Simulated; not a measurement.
Isoelectronic series with 73 electrons, each ion in its NIST ground configuration. Calculated with a radial shooting solver on a logarithmic mesh with Libxc functionals: scalar-relativistic Kohn-Sham, LDA (Slater exchange, Perdew-Wang correlation), spin-polarised, spherical densities, finite nucleus; open shells are filled with parallel spins first (spin-orbit coupling, left out, can overturn this in heavy ions); Fermi nuclear charge, rms radius of each element as measured or else 0.836 A^(1/3) + 0.57 fm. Total energies (hartree) and orbital eigenvalues (hartree):

| ion | configuration | E (hartree) | 5d up | 4f down |
|---|---|---|---|---|
| Ta | [Xe] 4f14 5d3 6s2 | -15593.1192 | -0.15928 | -0.90304 |
| Re2+ | [Xe] 4f14 5d5 | -16678.9977 | -0.83892 | -2.15777 |
| Ir4+ | [Xe] 4f14 5d5 | -17810.4528 | -1.91823 | -4.01888 |
| Au6+ | [Xe] 4f14 5d5 | -18987.9542 | -3.24512 | -6.24371 |
| Tl8+ | [Xe] 4f14 5d5 | -20212.2532 | -4.78745 | -8.79026 |
| Bi10+ | [Xe] 4f14 5d5 | -21484.2222 | -6.52968 | -11.63716 |
| At12+ | [Xe] 4f14 5d5 | -22804.9118 | -8.46279 | -14.77147 |
| Fr14+ | [Xe] 4f14 5d5 | -24174.9942 | -10.58107 | -18.18452 |
| Ac16+ | [Xe] 4f14 5d5 | -25596.4742 | -12.88056 | -21.87004 |
| Pa18+ | [Xe] 4f14 5d5 | -27070.0402 | -15.35853 | -25.82346 |

Timing: 10 timed runs behind this needed 0.25 to 0.29 s of wall time each (median 0.26 s), on one thread (processor not recorded).
